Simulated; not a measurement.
The gradient vanishes at this geometry of TiFCl3.

```xyz
5

Ti     0.0802     0.0000     0.0000
F      1.8461     0.0000     0.0000
Cl     0.1126     2.2263     0.0000
Cl    -2.1516     0.0000     0.0000
Cl     0.1126    -2.2263     0.0000
```
Charge 0, spin multiplicity 1.

Is this stationary point a minimum or a saddle point for PBE0/def2-TZVP, restricted? Give the evidence from the Hessian.

First-order saddle, 147i cm⁻¹. Vibrational wavenumbers (cm⁻¹): 147i, 86, 170, 178, 260, 332, 409, 469, 718. The lowest imaginary mode moves mainly F2. Stepping along it and relaxing lowers the energy by 55.3 kcal/mol: the bonds are kept, in a shape that is tetrahedral (that point against this one: Cl–Ti 2.17 against 2.23 Å; sorted bond angles differing by up to 71°), and the point group is then C3v (minimum).
